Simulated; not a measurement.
One start relaxed at several levels (unnamed code in def2-TZVP; correlated levels with the program's default frozen cores; the program runs unrestricted): [AlH2]+, multiplicity 3.

```xyz
3

Al     0.0278     0.0011     0.0120
H      0.2715    -1.4958     0.0643
H     -0.2993     1.4947    -0.0763
```
Charge +1, spin multiplicity 3.

MP2 started from a stationary point reached with r2SCANh/def2-TZVP; CCSD(T) started from a stationary point reached with r2SCANh/def2-TZVP. Bonds are judged by distance (1.2 times the sum of covalent radii, 1.32 for bridging hydrogen, 1.5 where pieces are held stiffly; atoms across a flat four-ring of two O, N, S or halogen bridges, and doubly bridged s-block atoms, are not joined).

The multiplicity alone is fixed; the levels may sit in different spatial states.

```json
[
 {"level": "r2SCANh", "first stationary point": "minimum", "lowering from it (kcal/mol)": "0.0", "final structure": "same bonds, bent, 63°, with the ligands H···H only 1.79 Å apart", "point group": "C2v", "Al–H bonds (Å)": "1.719 to 1.720", "lowest mode (cm⁻¹)": "640", "rough cost (core-s, shared machine)": "30"},
 {"level": "CAM-B3LYP", "first stationary point": "minimum", "lowering from it (kcal/mol)": "0.0", "final structure": "same bonds, bent, 65°, with the ligands H···H only 1.85 Å apart", "point group": "C2v", "Al–H bonds (Å)": "1.722", "lowest mode (cm⁻¹)": "697", "rough cost (core-s, shared machine)": "20"},
 {"level": "MP2", "first stationary point": "minimum", "lowering from it (kcal/mol)": "0.0", "final structure": "same bonds, bent, 62°, with the ligands H···H only 1.76 Å apart", "point group": "C2v", "Al–H bonds (Å)": "1.704 to 1.705", "lowest mode (cm⁻¹)": "645", "rough cost (core-s, shared machine)": "9 (from a pre-relaxed start)"},
 {"level": "CCSD(T)", "first stationary point": "minimum", "lowering from it (kcal/mol)": "0.0", "final structure": "same bonds, bent, 64°, with the ligands H···H only 1.84 Å apart", "point group": "C2v", "Al–H bonds (Å)": "1.724", "lowest mode (cm⁻¹)": "637", "rough cost (core-s, shared machine)": "40 (from a pre-relaxed start)"}
]
```

r2SCANh: At this level the state lies 60.7 kcal/mol above the end found at multiplicity 1.
r2SCANh, CAM-B3LYP: At the end point <S²> = 2.01.
CAM-B3LYP: At this level the state lies 67.0 kcal/mol above the end found at multiplicity 1.
MP2: At this level the state lies 68.9 kcal/mol above the end found at multiplicity 1.
MP2: At the end point <S²> of the reference = 2.03.
CCSD(T): At this level the state lies 69.4 kcal/mol above the end found at multiplicity 1.
CCSD(T): At the end point <S²> of the reference = 2.04.
